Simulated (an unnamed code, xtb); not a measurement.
**Relative energy of two structures of CH8Al2Si**

Structure a: a singlet given by its coordinates. Structure b: a singlet given by its coordinates. Both are isolated molecules in the gas phase, relaxed with r2SCAN-D4/def2-SVP.

a (Å):

```xyz
12

C     0.7397   -0.5136   -1.1077
Al    0.8540    0.9400    0.2324
Al   -1.0879    0.2057   -0.8540
Si    1.5919   -0.3432   -2.7490
H     1.7611    1.7868    1.2039
H    -0.7088    0.3631    0.8887
H     0.8946   -1.5299   -0.6971
H    -0.3363    1.8222   -0.7633
H    -2.6132    0.1328   -1.2439
H     1.3644    1.0414   -3.2866
H     3.0766   -0.5449   -2.6724
H     1.0852   -1.3038   -3.7841
```

Close contacts (Å): C1–Al2 1.98, C1–Al3 1.98, C1–Si4 1.86, Al2–Al3 2.34, C1–H7 1.11, Al2–H5 1.58, Al2–H6 1.79, Al2–H8 1.79, Al3–H6 1.79, Al3–H8 1.79, Al3–H9 1.58, Si4–H10 1.50, Si4–H11 1.50, Si4–H12 1.50.

b (Å):

| atom | x (Å) | y (Å) | z (Å) |
| --- | --- | --- | --- |
| C | -1.1685 | -1.5811 | 1.6267 |
| Al | 0.5013 | -0.9736 | 0.8210 |
| Al | 2.0081 | -0.9718 | -1.1596 |
| Si | 2.6041 | 0.2459 | 0.8560 |
| H | -0.9777 | -2.1739 | 2.5370 |
| H | -1.7496 | -2.2084 | 0.9310 |
| H | -1.8017 | -0.7276 | 1.9215 |
| H | 0.3584 | -0.4104 | -0.8659 |
| H | 2.5984 | 1.7421 | 0.8319 |
| H | 3.7378 | -0.2507 | 1.6969 |
| H | 1.4003 | -2.2276 | -0.0749 |
| H | 2.2439 | -1.4823 | -2.6429 |

Close contacts (Å): C1–Al2 1.95, Al2–Al3 2.49, Al2–Si4 2.43, Al3–Si4 2.43, C1–H5 1.10, C1–H6 1.10, C1–H7 1.10, Al2–H8 1.78, Al2–H11 1.78, Al3–H8 1.77, Al3–H11 1.77, Al3–H12 1.59, Si4–H9 1.50, Si4–H10 1.50.

Energies in hartree; the thermal terms are from r2SCAN-D4/def2-SVP harmonic frequencies (ideal gas, rigid rotor, one conformer each, 400 K, 1 atm) and include the zero-point energy:

```
                              a           b
E, CCSD(T)/def2-SVP  −815.462134  −815.472102
    E, MP2/def2-SVP  −815.385742  −815.391623
  E, MP2/def2-TZVPP  −815.794615  −815.799187
  zero-point energy     0.070645     0.075290
       H(400 K) − E     0.084335     0.089833
       G(400 K) − E     0.025214     0.028293
```

Problem. Correct the CCSD(T) difference for the basis set by the MP2 change, then work out ΔE, ΔE₀, ΔH and ΔG for a → b in kcal/mol (1 Eh = 627.51 kcal/mol) and the equilibrium ratio [b]/[a].

Solution. 1. Differences b − a: CCSD(T) −0.009968, MP2 in the small set −0.005881, MP2 in the large set −0.004572 Eh.
2. ΔE = −0.009968 + (−0.004572 − (−0.005881)) = −0.008659 Eh = −5.43 kcal/mol.
3. ΔE₀ = ΔE + ΔZPE = −0.008659 + (+0.004645) Eh = −2.52 kcal/mol.
4. ΔH = ΔE + (+0.005498) Eh = −1.98 kcal/mol.
5. ΔG = ΔE + (+0.003079) Eh = −3.50 kcal/mol, so ΔS = (ΔH − ΔG)/T = +15.9 J/(mol K).
6. kT = 1.2667 mEh, so K = [b]/[a] = exp(−ΔG/kT) = exp(+4.41) ≈ 82.

Structure b is favoured at this temperature. An error of 1 kcal/mol in ΔG would change K by a factor of 3.5. Mirror images and further conformers aren't counted.

Other levels gave ΔE = −9.1 (r2SCAN-D4/def2-SVP); −3.2 (HF/def2-SVP); −3.7 (MP2/def2-SVP); −6.3 (CCSD(T)/def2-SVP) kcal/mol. The correlated steps freeze 16 core orbitals. Programs: unnamed code.

The unnamed code was a development build.
